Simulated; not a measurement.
The gradient vanishes at this geometry of Ge2H4O (point group Cs).

```xyz
7

Ge     1.3885    -0.0038     0.0480
Ge    -1.0685     0.0232    -0.0441
O      2.3438     1.2877    -0.3734
H      2.0392    -1.3447     0.5407
H     -1.6187    -0.2636     1.3729
H     -1.5389    -1.0989    -0.9994
H     -1.5455     1.4000    -0.5448
```
Charge 0, spin multiplicity 1.

Is this stationary point a minimum or a saddle point for PBE/def2-TZVP, restricted? Give the evidence from the Hessian.

Minimum. Vibrational wavenumbers (cm⁻¹): 41, 133, 240, 324, 435, 450, 686, 750, 839, 841, 923, 1957, 2074, 2091, 2121. Another start of this set ends 94.1 kJ/mol lower at this level (bonds 1 Ge–Ge, 3 Ge–H, 1 Ge–O, 1 H–O; Cs).
